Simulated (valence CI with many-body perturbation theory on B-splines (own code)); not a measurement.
## E1 transitions of Mt V

Method: relativistic CI+MBPT: five valence electrons over a frozen Dirac-Fock core [Rn] 5f14, radial functions for each j: 7 s, 7 p, 8 d, 6 f, 4 g, 1 h, with the one-electron correlation potential Σ1 (screened to all orders), the two-electron term Σ2, the three-electron term Σ3, Breit, model QED; selected single and double excitations, second order for the rest (own B-spline code, finite nucleus).

No measured levels were compared; by estimate terms of the open shell hold to 2 to 4 % of their energy, and close levels can change places; different configurations can be misplaced against each other by 1,000 to 8,000 cm⁻¹. Among the levels kept, up to 2000 cm⁻¹ of a level comes from second order outside the variational space, and about a tenth of that is noise between levels of different J, which matters for small intervals.

Lines 1 to 50 of 562 in falling wavelength, among levels below 164550 cm⁻¹, chosen from the strongest by gf and those to the six lowest levels. Wavelengths and rates use the calculated energies, so an error of 2000 cm⁻¹ moves a line at 1872 Å by 3.7 % and its rate by three times that or more. Electric multipoles are in the length gauge, E1 and E2 with the static RPA response of the core. Weak lines are less certain than strong ones. Lines between different terms over intervals too small for the method are left out, as are lines whose strength nearly cancels. Where a level lies close to another of its J and parity, the split of strength between their lines is uncertain. The highest levels of a list are the least certain.

Levels are named by their leading jj configuration (3d3/2^4 stands for four electrons in 3d with j = 3/2), which in mixed levels can hold well under half, so a name can repeat and another be missing. Letters in brackets count levels of one name in rising energy.

| λ vac (Å) | Upper | Lower | A (s⁻¹) | S (a.u.) |
| --- | --- | --- | --- | --- |
| 1872 | (6d3/2^2 6d5/2^2 7p1/2) J=9/2 [c] | (6d3/2^2 6d5/2^2 7s) J=7/2 [e] | 1.87e+07 | 6.04e-01 |
| 1807 | (6d3/2^3 7s 7p1/2) J=5/2 | (6d3/2^3 7s^2) J=3/2 | 4.28e+07 | 7.47e-01 |
| 1750 | (6d3/2^3 6d5/2 7p1/2) J=7/2 [a] | (6d3/2^3 6d5/2 7s) J=5/2 [b] | 6.68e+07 | 1.41e+00 |
| 1748 | (6d3/2 6d5/2^3 7p1/2) J=7/2 [a] | (6d3/2^2 6d5/2^2 7s) J=7/2 [f] | 2.39e+07 | 5.03e-01 |
| 1747 | (6d3/2^2 6d5/2 7s 7p1/2) J=11/2 | (6d3/2^2 6d5/2 7s^2) J=9/2 | 5.16e+07 | 1.63e+00 |
| 1744 | (6d3/2^2 6d5/2 7s 7p1/2) J=9/2 [a] | (6d3/2^2 6d5/2 7s^2) J=7/2 | 2.82e+07 | 7.38e-01 |
| 1729 | (6d3/2^2 6d5/2^2 7p1/2) J=9/2 [d] | (6d3/2 6d5/2^3 7s) J=7/2 [b] | 3.45e+07 | 8.79e-01 |
| 1711 | (6d3/2^2 6d5/2^2 7p1/2) J=13/2 | (6d3/2 6d5/2^4) J=11/2 | 2.76e+07 | 9.53e-01 |
| 1706 | (6d3/2^2 6d5/2^2 7p1/2) J=5/2 [d] | (6d3/2^2 6d5/2^2 7s) J=5/2 [f] | 3.93e+07 | 5.78e-01 |
| 1691 | (6d3/2^2 6d5/2 7s 7p1/2) J=11/2 | (6d3/2^2 6d5/2^2 7s) J=9/2 [f] | 2.39e+07 | 6.85e-01 |
| 1690 | (6d3/2^2 6d5/2^2 7p1/2) J=9/2 [e] | (6d3/2 6d5/2^3 7s) J=9/2 [b] | 2.31e+07 | 5.51e-01 |
| 1685 | (6d3/2^3 6d5/2 7p1/2) J=5/2 [a] | (6d3/2^3 6d5/2 7s) J=3/2 [b] | 4.57e+07 | 6.48e-01 |
| 1671 | (6d3/2^2 6d5/2^2 7p1/2) J=7/2 [a] | (6d3/2^2 6d5/2^2 7s) J=5/2 [a] | 4.69e+07 | 8.64e-01 |
| 1666 | (6d3/2 6d5/2^3 7p1/2) J=7/2 [c] | (6d3/2 6d5/2^3 7s) J=5/2 [e] | 5.15e+07 | 9.40e-01 |
| 1664 | (6d3/2^2 6d5/2^2 7p1/2) J=1/2 [c] | (6d3/2^2 6d5/2^2 7s) J=1/2 [d] | 1.22e+08 | 5.53e-01 |
| 1651 | (6d3/2^2 6d5/2 7s 7p1/2) J=7/2 [b] | (6d3/2^2 6d5/2^2 7s) J=7/2 [f] | 2.79e+07 | 4.96e-01 |
| 1648 | (6d3/2^2 6d5/2^2 7p1/2) J=9/2 [b] | (6d3/2^2 6d5/2^2 7s) J=7/2 [d] | 4.71e+07 | 1.04e+00 |
| 1645 | (6d3/2 6d5/2^3 7p1/2) J=11/2 [a] | (6d3/2 6d5/2^3 7s) J=9/2 [b] | 4.92e+07 | 1.30e+00 |
| 1632 | (6d3/2^2 6d5/2^2 7p1/2) J=9/2 [a] | (6d3/2^2 6d5/2^2 7s) J=7/2 [c] | 6.52e+07 | 1.40e+00 |
| 1612 | (6d3/2^2 6d5/2 7s 7p1/2) J=9/2 [b] | (6d3/2^2 6d5/2 7s^2) J=9/2 | 2.71e+07 | 5.60e-01 |
| 1610 | (6d3/2^2 6d5/2^2 7p1/2) J=9/2 [e] | (6d3/2^2 6d5/2^2 7s) J=7/2 [f] | 7.17e+07 | 1.48e+00 |
| 1599 | (6d3/2^2 6d5/2 7s 7p1/2) J=9/2 [b] | (6d3/2 6d5/2^3 7s) J=7/2 [b] | 2.28e+07 | 4.61e-01 |
| 1595 | (6d3/2^2 6d5/2^2 7p1/2) J=3/2 [a] | (6d3/2^2 6d5/2^3) J=5/2 [d] | 6.73e+07 | 5.39e-01 |
| 1591 | (6d3/2 6d5/2^3 7p1/2) J=9/2 [b] | (6d3/2 6d5/2^3 7s) J=9/2 [b] | 2.97e+07 | 5.91e-01 |
| 1590 | (6d3/2^3 6d5/2 7p1/2) J=7/2 [b] | (6d3/2^2 6d5/2^2 7s) J=9/2 [a] | 3.84e+07 | 6.10e-01 |
| 1575 | (6d3/2^3 6d5/2 7p1/2) J=7/2 [b] | (6d3/2^3 6d5/2 7s) J=5/2 [b] | 3.13e+07 | 4.83e-01 |
| 1558 | (6d3/2^2 6d5/2^2 7p1/2) J=11/2 [a] | (6d3/2^2 6d5/2^2 7s) J=9/2 [c] | 1.06e+08 | 2.37e+00 |
| 1558 | (6d3/2^3 6d5/2 7p1/2) J=5/2 [b] | (6d3/2^3 6d5/2 7s) J=5/2 [b] | 4.45e+07 | 4.98e-01 |
| 1556 | (6d3/2^3 6d5/2 7p1/2) J=9/2 | (6d3/2^3 6d5/2 7s) J=7/2 [b] | 1.49e+08 | 2.77e+00 |
| 1555 | (6d3/2^2 6d5/2 7s 7p1/2) J=11/2 | (6d3/2 6d5/2^3 7s) J=11/2 [a] | 2.03e+07 | 4.53e-01 |
| 1554 | (6d3/2^2 6d5/2^2 7p1/2) J=7/2 [b] | (6d3/2^2 6d5/2^2 7s) J=5/2 [a] | 3.02e+07 | 4.48e-01 |
| 1553 | (6d3/2 6d5/2^2 7s 7p1/2) J=9/2 | (6d3/2 6d5/2^3 7s) J=7/2 [d] | 4.87e+07 | 9.00e-01 |
| 1550 | (6d3/2^2 6d5/2^2 7p1/2) J=11/2 [b] | (6d3/2 6d5/2^4) J=11/2 | 5.41e+07 | 1.19e+00 |
| 1550 | (6d3/2^2 6d5/2^2 7p1/2) J=9/2 [c] | (6d3/2^2 6d5/2^2 7s) J=7/2 [d] | 6.12e+07 | 1.12e+00 |
| 1545 | (6d3/2 6d5/2^3 7p1/2) J=9/2 [a] | (6d3/2^2 6d5/2 7s^2) J=9/2 | 3.74e+07 | 6.80e-01 |
| 1532 | (6d3/2 6d5/2^3 7p1/2) J=9/2 [a] | (6d3/2 6d5/2^3 7s) J=7/2 [b] | 3.86e+07 | 6.86e-01 |
| 1530 | (6d3/2^2 6d5/2 7s 7p1/2) J=9/2 [b] | (6d3/2^2 6d5/2 7s^2) J=7/2 | 2.87e+07 | 5.07e-01 |
| 1529 | (6d3/2^2 6d5/2^2 7p1/2) J=3/2 [b] | (6d3/2^2 6d5/2^2 7s) J=3/2 [b] | 8.69e+07 | 6.13e-01 |
| 1529 | (6d3/2^2 6d5/2^2 7p1/2) J=9/2 [a] | (6d3/2^2 6d5/2^2 7s) J=7/2 [a] | 4.15e+07 | 7.32e-01 |
| 1526 | (6d3/2 6d5/2^3 7p1/2) J=11/2 [a] | (6d3/2 6d5/2^3 7s) J=11/2 [b] | 2.53e+07 | 5.33e-01 |
| 1525 | (6d3/2 6d5/2^3 7p1/2) J=7/2 [b] | (6d3/2^2 6d5/2^2 7s) J=9/2 [f] | 4.14e+07 | 5.79e-01 |
| 1525 | (6d3/2 6d5/2^3 7p1/2) J=7/2 [c] | (6d3/2 6d5/2^3 7s) J=7/2 [c] | 3.72e+07 | 5.20e-01 |
| 1509 | (6d3/2 6d5/2^3 7p1/2) J=3/2 [a] | (6d3/2 6d5/2^3 7s) J=3/2 [a] | 7.47e+07 | 5.06e-01 |
| 1502 | (6d3/2^2 6d5/2 7s 7p1/2) J=7/2 [b] | (6d3/2 6d5/2^3 7s) J=5/2 [b] | 3.24e+07 | 4.34e-01 |
| 1500 | (6d3/2 6d5/2^3 7p1/2) J=9/2 [a] | (6d3/2^2 6d5/2^2 7s) J=9/2 [f] | 2.70e+07 | 4.51e-01 |
| 1498 | (6d3/2^2 6d5/2^2 7p1/2) J=9/2 [b] | (6d3/2^2 6d5/2^2 7s) J=9/2 [c] | 7.25e+07 | 1.20e+00 |
| 1496 | (6d3/2 6d5/2^3 7p1/2) J=11/2 [b] | (6d3/2 6d5/2^3 7s) J=9/2 [b] | 1.31e+08 | 2.59e+00 |
| 1496 | (6d3/2^2 6d5/2^2 7p1/2) J=5/2 [b] | (6d3/2^2 6d5/2^2 7s) J=5/2 [a] | 5.44e+07 | 5.38e-01 |
| 1495 | (6d3/2^2 6d5/2^2 7p1/2) J=13/2 | (6d3/2^2 6d5/2^2 7s) J=11/2 [b] | 2.29e+08 | 5.30e+00 |
| 1495 | (6d3/2^2 6d5/2^2 7p1/2) J=5/2 [d] | (6d3/2^2 6d5/2^3) J=3/2 [c] | 4.57e+07 | 4.52e-01 |

Run time: the calculation behind this took 15 min of wall time on one thread of Arm Neoverse V1. The host was shared with other jobs.
